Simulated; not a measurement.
# Cost against result

The pair of CH$_{2}$O (SMILES C=O, atoms 1–4) and SiNH$_{5}$ (SMILES [SiH3]N, atoms 5–11), both closed shells, in one local arrangement (a lower one may exist), relaxed at PBE0-D4/def2-TZVP:

```xyz
11
angstrom
C 0.1557 -0.1527 -2.3387
O -0.1077 0.9747 -2.0313
H 0.2806 -0.9423 -1.5741
H 0.2843 -0.4472 -3.4008
Si -0.2102 0.7314 1.3905
N 0.1177 -0.9234 0.9840
H 0.9081 1.5586 0.8782
H -1.5041 1.1047 0.7716
H -0.3228 0.9919 2.8590
H -0.6087 -1.5956 1.1833
H 1.0070 -1.3002 1.2781
```

Interaction energies are counterpoise-corrected; the time is that of the whole pair.

Computed with an electronic-structure code (basis: as named in each row); correlated methods freeze the cores. B3LYP uses VWN-RPA correlation. Extrapolation: Hartree–Fock as exp(−7.88 √X), correlation as X^−2.97.

Times are rough, for one single point on 4 threads of a shared host (Arm Neoverse V1).

The estimate by CCSD(T) at an estimated basis limit (MP2 extrapolated from triple and quadruple zeta, plus CCSD(T) − MP2 in triple zeta) is -2.19 kcal/mol.

| method | basis | time (s) | interaction energy (kcal/mol) | method less estimate |
| --- | --- | --- | --- | --- |
| HF | STO-3G | under 1 | 0.38 | 2.57 |
| PBE-D4 | STO-3G | under 1 | -1.55 | 0.64 |
| SPW92 | def2-SVP | under 1 | -3.66 | -1.48 |
| B3LYP-D4 | 6-31G | under 1 | -2.94 | -0.75 |
| PBE-D4 | def2-SVP | under 1 | -2.34 | -0.15 |
| PBE0-D4 | def2-SVP | under 1 | -2.36 | -0.17 |
| PBE-D4 | def2-TZVPPD | 2 | -2.42 | -0.23 |
| revPBE-D4 | def2-TZVPPD | 2 | -1.97 | 0.22 |
| BLYP-D4 | def2-TZVPPD | 2 | -2.10 | 0.09 |
| CCSD(T) | def2-SVP | 3 | -0.61 | 1.57 |
| B3LYP-D4 | def2-TZVPPD | 3 | -2.32 | -0.13 |
| HSE06-D4 | def2-TZVPPD | 3 | -2.34 | -0.15 |
| wB97M-V | def2-SVP | 3 | -2.08 | 0.10 |
| PBE0-D4 | def2-TZVPPD | 3 | -2.36 | -0.17 |
| r2SCAN-D4 | def2-TZVPPD | 4 | -2.06 | 0.12 |
| B2PLYP | def2-TZVPPD | 6 | -1.05 | 1.13 |
| wB97X-V | def2-TZVPPD | 8 | -2.24 | -0.05 |
| wB97M-V | def2-TZVPPD | 9 | -2.23 | -0.04 |
| B97M-V | def2-TZVPPD | 10 | -2.11 | 0.08 |
| MP2 | def2-QZVPPD | 23 | -1.97 | 0.21 |
| CCSD(T) | def2-TZVPPD | 170 | -1.88 | 0.31 |

No T1 diagnostic of these runs exceeds 0.017.
